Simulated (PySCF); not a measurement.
MoOF₄, SMILES [F][Mo]([F])(=[O])([F])[F], multiplicity 1.

The structure is a trigonal bipyramid (C3v) with O in an axial site, a local minimum at r2SCAN-D4/def2-SVP. The known gas-phase molecule is instead a square pyramid (C4v) with O at the apex, which was not run here, so this is not the spectrum to expect of real MoOF₄ vapour. The multiplicity is an assumed one; no other spin state was optimised. The SMILES does not fix the arrangement around Mo; other arrangements and isomers were not compared. The def2 effective core potentials stand for the cores of Mo; spin–orbit coupling is left out.

The numbers are results of r2SCAN-D4/def2-SVP in PySCF, not measurements.

Frequencies are harmonic and unscaled.

Modes within 1.5 cm⁻¹ of each other (mostly degenerate sets) share a row, with their intensities summed.

| mode | ν (cm⁻¹) | IR (km/mol) | moving atoms (share of kinetic energy) |
|---|---|---|---|
| 1–2 | 57 | 12.8 | F 74 %, O 25 % |
| 3–4 | 219 | 53.6 | F 68 %, Mo 23 %, O 9 % |
| 5 | 311 | 10.9 | F 75 %, Mo 21 % |
| 6–7 | 340 | 4.1 | F 65 %, O 34 % |
| 8 | 633 | 82.2 | F 89 %, Mo 9 % |
| 9 | 721 | 43.0 | F 95 % |
| 10–11 | 757 | 329.9 | F 77 %, Mo 23 % |
| 12 | 1031 | 181.1 | O 85 %, Mo 15 % |
